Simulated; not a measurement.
Problem. Spin polarisation of the 5f4 shell in Np3+. Start: [Rn] 5f(up 2, down 2); electrons of 5f are moved from spin down to spin up, other shells keep equal spins. Method: non-relativistic Kohn-Sham, SCAN, spin-polarised, spherical densities, point nucleus; meta-GGA in the generalised Kohn-Sham scheme; computed with a radial shooting solver on a logarithmic mesh with Libxc functionals. Estimate the energy gained and the exchange splitting at a moment of 3 Bohr magnetons.

Solution. At moment 3 the spin-polarisation energy is -1.917 eV and the 5f exchange splitting 2.537 eV, that is 0.846 eV per Bohr magneton; E = -I m^2/4 would give I = 0.852 eV.

Timing: of two timed runs behind this, the shorter took 0.23 s of wall time and the longer 0.28 s, on one thread (processor not recorded).
